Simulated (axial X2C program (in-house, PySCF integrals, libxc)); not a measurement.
## Curves of ClAcCl from open-shell CI on f0 s1 d(πδ)0

Computed with an axial X2C code built on PySCF integrals: two-component X2C with atomic mean-field Coulomb and Gaunt terms, basis Cl dyall-av3z, Ac dyall-v3z (cores contracted in-house). Orbitals come from Hartree–Fock averaged over the configuration Ac f0 s1 d(πδ)0; CI then distributes these electrons over the f, s, d(πδ) shells of Ac.

Scan along the symmetric stretch (R is each bond); masses Cl 34.969 u, Ac 227.028 u, Cl 34.969 u. Energies in cm⁻¹ from the lowest point; levels are followed by energy order within each Ω. Lowest level at 2.755 Å: 100% s1.

```json
{"R (Å)": "2.562", "(1)Ω=1/2": "3646", "(1)Ω=3/2": "12608", "(1)Ω=5/2": "13695"}
{"R (Å)": "2.659", "(1)Ω=1/2": "772", "(1)Ω=3/2": "9120", "(1)Ω=5/2": "10274"}
{"R (Å)": "2.755", "(1)Ω=1/2": "0", "(1)Ω=3/2": "7774", "(1)Ω=5/2": "8992"}
{"R (Å)": "2.865", "(1)Ω=1/2": "902", "(1)Ω=3/2": "8066", "(1)Ω=5/2": "9352"}
{"R (Å)": "2.975", "(1)Ω=1/2": "3102", "(1)Ω=3/2": "9711", "(1)Ω=5/2": "11062"}
{"R (Å)": "3.099", "(1)Ω=1/2": "6573", "(1)Ω=3/2": "12625", "(1)Ω=5/2": "14041"}
{"R (Å)": "3.251", "(1)Ω=1/2": "11641", "(1)Ω=3/2": "17100", "(1)Ω=5/2": "18590"}
```

Q: Fit the curves (1)Ω=1/2, (1)Ω=3/2, (1)Ω=5/2 near their minima.

A: From the open-shell CI curves, Te from the lowest:

```tsv
level	Te (cm⁻¹)	Re (Å)	ωe (cm⁻¹)
(1)Ω=1/2	0	2.752	278.2
(1)Ω=3/2	7686	2.789	264.2
(1)Ω=5/2	8925	2.785	265.9
```

Without dynamic correlation distances can be off by several hundredths of an Å (long for ionic bonds, short for multiple bonds) and the wavenumbers are rough.

There is no dynamic correlation: spin–orbit spacings and, for f shells, spacings inside one term are the most reliable numbers, splittings between terms come out too wide, and energies between configurations are not reliable, so the lowest level need not be the ground state of the molecule. At most 6 roots were kept for each Ω > 0 (twice that for Ω = 0) within 2.2 eV of the lowest, so higher up levels can be missing between those listed; levels with Ω > 0 are doubly degenerate and listed once, Ω = 0 levels singly. States that fill the shells left empty in the average are placed too high. The molecule was held linear; bending was not examined.

Time and hardware: 9 timed runs behind this (inputs of 3 atoms) took 4.2 to 90 s of wall time each (median 7.2 s), on one thread of Arm Neoverse V2. The hosts were shared, so the times are rough.
